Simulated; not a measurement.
Values are calculated unless marked as measured or tabulated.
All-electron atom: Sb4+ in [Kr] 4d10 6s1 (not the ground configuration).

Code: a radial shooting solver on a logarithmic mesh with Libxc functionals. Model: Dirac Kohn-Sham, Wu-Cohen GGA, spin-unpolarised, spherical densities, finite nucleus; Fermi nuclear charge, rms radius 4.6802 fm.

Energy parts (eV):
| part | energy |
|---|---|
| total | -176278.254 |
| kinetic | 186003.697 |
| electron-nucleus | -425787.151 |
| Hartree | 68088.991 |
| exchange-correlation | -4583.792 |

Orbitals (lengths in bohr, moments of r in powers of bohr):
orbital  occ.  eigenvalue (eV)      <r>
1s1/2       2        -30329.10  0.02843
2s1/2       2        -4655.574   0.1222
2p1/2       2        -4359.728   0.1033
2p3/2       4        -4107.857   0.1087
3s1/2       2        -952.1440   0.3304
3p1/2       2        -831.0573   0.3209
3p3/2       4        -784.5871   0.3322
3d3/2       4        -570.3560   0.3034
3d5/2       6        -560.6974   0.3069
4s1/2       2        -197.3280   0.7895
4p1/2       2        -156.2845   0.8298
4p3/2       4        -147.6191   0.8583
4d3/2       4         -82.2965   0.9975
4d5/2       6         -81.0043    1.009
6s1/2       1         -25.1703    3.783

The highest occupied level is 6s1/2 at -25.170 eV. The electron density at the nucleus is 2.087e+05 e/bohr^3. The density falls to 0.001 e/bohr^3 at r = 4.62 bohr. Summed over all electrons, <r^2> = 36.22 bohr^2, which gives a Langevin (diamagnetic) susceptibility term of -28.7 x 10^-6 cm^3/mol.

The calculation behind this needed 0.15 s of wall time on one thread (processor not recorded).
